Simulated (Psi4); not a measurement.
C₆H₁₅N₂ (SMILES [CH2]N(C)CCN(C)C), doublet, geometry from GFN2-xTB; R2SCAN/6-31G (Psi4 1.11).

Here is a job for Psi4.
```
memory 2 GB

molecule mol {
0 2
  C     2.182642    0.759164   -1.207845
  N     1.568095    0.039292   -0.192218
  C     2.323021   -1.039597    0.389673
  C     0.707319    0.752195    0.721928
  C    -0.616754    0.029640    1.019669
  N    -1.614722    0.271582   -0.007498
  C    -1.339620   -0.467473   -1.222513
  C    -2.952966   -0.005088    0.470907
  H     1.623836    1.580440   -1.615464
  H     2.808425    0.193728   -1.873377
  H     2.834667   -1.588904   -0.398250
  H     1.651753   -1.721850    0.911655
  H     3.074228   -0.679718    1.107686
  H     0.464206    1.723822    0.290412
  H     1.230514    0.918085    1.676129
  H    -1.007074    0.433755    1.957067
  H    -0.437175   -1.049619    1.168092
  H    -0.346013   -0.216297   -1.581102
  H    -2.068969   -0.185398   -1.980713
  H    -1.394792   -1.558160   -1.071651
  H    -3.665567    0.239715   -0.315369
  H    -3.097905   -1.060049    0.755582
  H    -3.165597    0.621289    1.336399
}

set basis 6-31g
set reference uks
set scf_type cd

energy('r2scan')
print_variables()
```

What the program printed (banner, timings and long lists left out):

```
   => Loading Basis Set <=

    Name: 6-31G
    Role: ORBITAL
    Keyword: BASIS

         ---------------------------------------------------------
                                   SCF
               by Justin Turney, Rob Parrish, Andy Simmonett
                          and Daniel G. A. Smith
                              UKS Reference
         ---------------------------------------------------------

  ==> Geometry <==

    Molecular point group: c1
    Full point group: C1

    Geometry (in Angstrom), charge = 0, multiplicity = 2:

       Center              X                  Y                   Z               Mass
    ------------   -----------------  -----------------  -----------------  -----------------
         C            2.169754819542     0.738909752243    -1.204675870193    12.000000000000
         N            1.555207819542     0.019037752243    -0.189048870193    14.003074004430
         C            2.310133819542    -1.059851247757     0.392842129807    12.000000000000
         C            0.694431819542     0.731940752243     0.725097129807    12.000000000000
         C           -0.629641180458     0.009385752243     1.022838129807    12.000000000000
         N           -1.627609180458     0.251327752243    -0.004328870193    14.003074004430
         C           -1.352507180458    -0.487727247757    -1.219343870193    12.000000000000
         C           -2.965853180458    -0.025342247757     0.474076129807    12.000000000000
         H            1.610948819542     1.560185752243    -1.612294870193     1.007825032230
         H            2.795537819542     0.173473752243    -1.870207870193     1.007825032230
         H            2.821779819542    -1.609158247757    -0.395080870193     1.007825032230
         H            1.638865819542    -1.742104247757     0.914824129807     1.007825032230
         H            3.061340819542    -0.699972247757     1.110855129807     1.007825032230
         H            0.451318819542     1.703567752243     0.293581129807     1.007825032230
         H            1.217626819542     0.897830752243     1.679298129807     1.007825032230
         H           -1.019961180458     0.413500752243     1.960236129807     1.007825032230
         H           -0.450062180458    -1.069873247757     1.171261129807     1.007825032230
         H           -0.358900180458    -0.236551247757    -1.577932870193     1.007825032230
         H           -2.081856180458    -0.205652247757    -1.977543870193     1.007825032230
         H           -1.407679180458    -1.578414247757    -1.068481870193     1.007825032230
         H           -3.678454180458     0.219460752243    -0.312199870193     1.007825032230
         H           -3.110792180458    -1.080303247757     0.758751129807     1.007825032230
         H           -3.178484180458     0.601034752243     1.339568129807     1.007825032230

  Running in c1 symmetry.

  Rotational constants: A =      0.12803  B =      0.03718  C =      0.03445 [cm^-1]
  Rotational constants: A =   3838.21390  B =   1114.71121  C =   1032.78676 [MHz]
  Nuclear repulsion =  412.661247751746373

  Charge       = 0
  Multiplicity = 2
  Electrons    = 65
  Nalpha       = 33
  Nbeta        = 32

  ==> Algorithm <==

  SCF Algorithm Type is CD.
  DIIS enabled.
  MOM disabled.
  Fractional occupation disabled.
  Guess Type is SAD.
  Energy threshold   = 1.00e-06
  Density threshold  = 1.00e-06
  Integral threshold = 1.00e-12

  ==> Primary Basis <==

  Basis Set: 6-31G
    Blend: 6-31G
    Number of shells: 70
    Number of basis functions: 102
    Number of Cartesian functions: 102
    Spherical Harmonics?: false
    Max angular momentum: 1

  ==> DFT Potential <==

   => LibXC <=

    Version 7.1.2
    S. Lehtola, C. Steigemann, M. J. T. Oliveira, and M. A. L. Marques,  SoftwareX 7, 1–5 (2018) (10.1016/j.softx.2017.11.002)

   => Composite Functional: R2SCAN <=

    r2SCAN Meta-GGA XC Functional  (0.1021/acs.jpclett.0c02405)
    J. W. Furness, A. D. Kaplan, J. Ning, J. P. Perdew, J. Sun  J. Phys. Chem. Lett.  11, 8208–8215, 2020

    Deriv               =              1
    GGA                 =           TRUE
    Meta                =           TRUE

    Exchange Hybrid     =          FALSE
    MP2 Hybrid          =          FALSE

   => Exchange Functionals <=

    1.0000   XC_MGGA_X_R2SCAN

   => Correlation Functionals <=

    1.0000   XC_MGGA_C_R2SCAN

   => LibXC Density Thresholds  <==

    XC_MGGA_C_R2SCAN:  1.00E-15
    XC_MGGA_X_R2SCAN:  1.00E-11

   => Molecular Quadrature <=

    Radial Scheme          =       TREUTLER
    Pruning Scheme         =           NONE
    Nuclear Scheme         =       TREUTLER

    Blocking Scheme        =         OCTREE
    BS radius alpha        =              1
    Pruning alpha          =              1
    Radial Points          =             75
    Spherical Points       =            302
    Total Points           =         480205
    Total Blocks           =           3484
    Max Points             =            256
    Max Functions          =             98
    Weights Tolerance      =       1.00E-15

  ==> Integral Setup <==

Traceback (most recent call last):
  File "psi4", line 375, in <module>
  File "<string>", line 45, in <module>
  File "site-packages/psi4/driver/driver.py", line 533, in energy
  File "site-packages/psi4/driver/procrouting/proc.py", line 2760, in run_scf
  File "site-packages/psi4/driver/procrouting/proc.py", line 2047, in scf_helper
  File "site-packages/psi4/driver/procrouting/scf_proc/scf_iterator.py", line 82, in scf_compute_energy
  File "site-packages/psi4/driver/procrouting/scf_proc/scf_iterator.py", line 200, in scf_initialize
  File "site-packages/psi4/driver/procrouting/scf_proc/scf_iterator.py", line 128, in initialize_jk

RuntimeError:
Fatal Error: Disk algorithm for CD JK not implemented.
The most recent 5 function calls were:

psi::PsiException::PsiException(std::__cxx11::basic_string<char, std::char_traits<char>, std::allocator<char> >, char const*, int)
psi::CDJK::initialize_JK_disk()
psi::DiskDFJK::preiterations()

Printing out the relevant lines from the Psithon --> Python processed input file:
    ""","mol")
    core.IO.set_default_namespace("mol")
    core.set_global_option("BASIS", "6-31g")
    core.set_global_option("REFERENCE", "uks")
    core.set_global_option("SCF_TYPE", "cd")
--> energy('r2scan')
    print_variables()

!----------------------------------------------------------------------------------!
!                                                                                  !
! Fatal Error: Disk algorithm for CD JK not implemented.                           !
! The most recent 5 function calls were:                                           !
! psi::PsiException::PsiException(std::__cxx11::basic_string<char,                 !
!     std::char_traits<char>, std::allocator<char> >, char const*, int)            !
! psi::CDJK::initialize_JK_disk()                                                  !
! psi::DiskDFJK::preiterations()                                                   !
!                                                                                  !
!----------------------------------------------------------------------------------!
```

The run stopped with too little memory. Psi4 keeps Cholesky vectors in memory alone, and the share of this job's memory left for them was too small, hence "Disk algorithm for CD JK not implemented". `scf_type cd` is a valid setting that works in most runs.
